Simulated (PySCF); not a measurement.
## cyclo-(F2GeO)3: computed shieldings and shifts

cyclo-(F2GeO)3, F6Ge3O3.

Bonds: Ge1-F2 1.702 Å, Ge1-F3 1.702 Å, Ge1-O4 1.745 Å, Ge1-O12 1.745 Å, O4-Ge5 1.745 Å, Ge5-F6 1.702 Å, Ge5-F7 1.701 Å, Ge5-O8 1.745 Å, O8-Ge9 1.744 Å, Ge9-F10 1.701 Å, Ge9-F11 1.702 Å, Ge9-O12 1.745 Å.

GIAO calculations in PySCF 2.14 on the PBE0-D3(BJ)/def2-SVP structure: isolated species, non-relativistic, equivalent atoms averaged; basis pcSseg-1 (pcSseg-2 on Ge).

(1) Give the isotropic shieldings (ppm) with B3LYP, PBE, PBE0.

(2) And the chemical shifts, against references computed in the same way?

(3) Which part of the shielding of Ge1/Ge5/Ge9 depends on the functional?

(4) What couplings does PBE/pcJ-1 (pcSseg-1 on Ge) give?

Results:

(1) 
| atoms | environment | B3LYP | PBE | PBE0 |
| --- | --- | --- | --- | --- |
| Ge1/Ge5/Ge9 | germanium bonded to 2 F, 2 O | 1424 | 1382 | 1450 |
| F2/F3/F6/F7/F10/F11 | fluorine bonded to Ge | 321.5 | 301.9 | 328.8 |
| O4/O8/O12 | oxygen bonded to 2 Ge | 234.2 | 216.8 | 242.0 |
| HOMO–LUMO gap (eV) | – | 8.04 | 5.77 | 8.72 |

(2) 
```csv
atoms,"nucleus, reference",B3LYP,PBE,PBE0
F2/F3/F6/F7/F10/F11,"19F, CFCl3",-149.6,-157.2,-151.6
O4/O8/O12,"17O, H2O",99.8,117.8,92.5
```

(3) Diamagnetic: B3LYP 2761, PBE 2763, PBE0 2761 ppm; paramagnetic: B3LYP -1338, PBE -1381, PBE0 -1311 ppm. The diamagnetic part, set mainly by inner electrons, hardly moves; the paramagnetic part goes with low-lying magnetically allowed excitations and carries the spread.

(4) 2J(F2,F3) = -223.7, 2J(F2,O4) = 18.9 Hz (averaged over equivalent pairs; isotopes 19F, 17O).

Relativistic effects, spin–orbit coupling among them, are left out; they matter for Ge and for the light atoms bonded to it. Unscaled 19F shifts against computed CFCl3 carry errors that often reach 10 to 50 ppm. Experimental scales use liquid or dissolved standards, which lie at an offset from isolated H2O (liquid H2O: subtract about 36 ppm).

Wall-clock times with 12 atoms in the input: B3LYP/pcSseg-1 Ge:pcSseg-2 NMR shielding, 41 s; PBE/pcSseg-1 Ge:pcSseg-2 NMR shielding, 43 s; PBE/pcJ-1 Ge:pcSseg-1 indirect spin-spin coupling, 48 s; PBE0/pcSseg-1 Ge:pcSseg-2 NMR shielding, 54 s. They ran on 2 threads of AMD EPYC 9R45. The times give a sense of scale, and aren't a controlled comparison. The hosts were shared, so the times are rough.
